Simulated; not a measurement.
Geometry optimisation, RKS PBE0-D4/6-31G.

Input:

```yaml
crystal:
  periodic: [false, false, false]
  atoms:
    - { symbol: B, position_ang: [0.0616, 1.14, 1.9549] }
    - { symbol: Al, position_ang: [-0.5359, 0.1226, 0.2571] }
    - { symbol: C, position_ang: [-0.8727, 1.0831, -1.4739] }
    - { symbol: O, position_ang: [-0.639, -1.6871, 0.3332] }
    - { symbol: Al, position_ang: [0.956, -2.3422, -0.1039] }
    - { symbol: H, position_ang: [0.1372, 2.3739, 1.8861] }
    - { symbol: H, position_ang: [0.2352, 0.6179, 2.9631] }
    - { symbol: H, position_ang: [-1.72195, 1.73872, -1.36419] }
    - { symbol: H, position_ang: [0.07092, 1.56192, -1.77675] }
    - { symbol: H, position_ang: [-1.14275, 0.28805, -2.22918] }
    - { symbol: H, position_ang: [2.0236, -2.5676, 1.0878] }
    - { symbol: H, position_ang: [1.3557, -2.6062, -1.5942] }
basis:
  gaussian: { orbitals: "6-31G" }
hamiltonian:
  xc: pbe0
  dispersion: d4
relax:
  f_tol: 0.015
  max_steps: 40
output:
  orbitals: {}
```

Command:

```bash
$ dft run input.yaml --threads 1 --pin off --max-ram 2048MiB --backend cpu --events-out ev --progress --plain --runs-dir out
```

**Question.** Where does it end, and by what steps?

**Answer.** It did not converge within its limit. The force dipped under the threshold on the way, but the program's further checks kept it going. Limits of this set-up: no polarisation functions. After 39 steps the energy has fallen by 1.207 eV; H11 moved furthest, 1.84 Å.

```csv
step,energy less start (eV),largest force component (eV/Å),accepted
0,0.0000,2.252,yes
2,-0.6270,1.138,yes
4,-0.9181,0.252,yes
6,-1.0532,0.101,yes
8,-1.1103,0.249,yes
10,-1.1229,0.141,yes
12,-1.1425,0.096,yes
14,-1.1483,0.038,yes
16,-1.1497,0.159,no
18,-1.1523,0.041,yes
20,-1.1527,0.063,yes
22,-1.1532,0.258,no
24,-1.1552,0.173,no
26,-1.1587,0.018,yes
28,-1.1639,0.100,yes
30,-1.1717,0.157,yes
32,-1.1784,0.072,yes
34,-1.1897,0.087,yes
36,-1.2000,0.114,yes
38,-1.2068,0.092,yes
39,-1.1970,0.257,no
```

```xyz
12
Properties=species:S:1:pos:R:3
B 0.077 1.473 1.981
Al -0.217 0.416 0.149
C -1.261 1.057 -1.401
O 0.540 -1.135 0.012
Al 1.357 -2.627 -0.198
H 1.004 2.214 2.178
H -0.690 1.370 2.903
H -1.889 1.921 -1.151
H -0.593 1.354 -2.220
H -1.911 0.260 -1.785
H 0.857 -3.912 0.627
H 2.653 -2.669 -1.154
```

Run time: 2.9 min on 1 thread of Arm Neoverse V2 (shared host), peak memory 0.17 GiB.
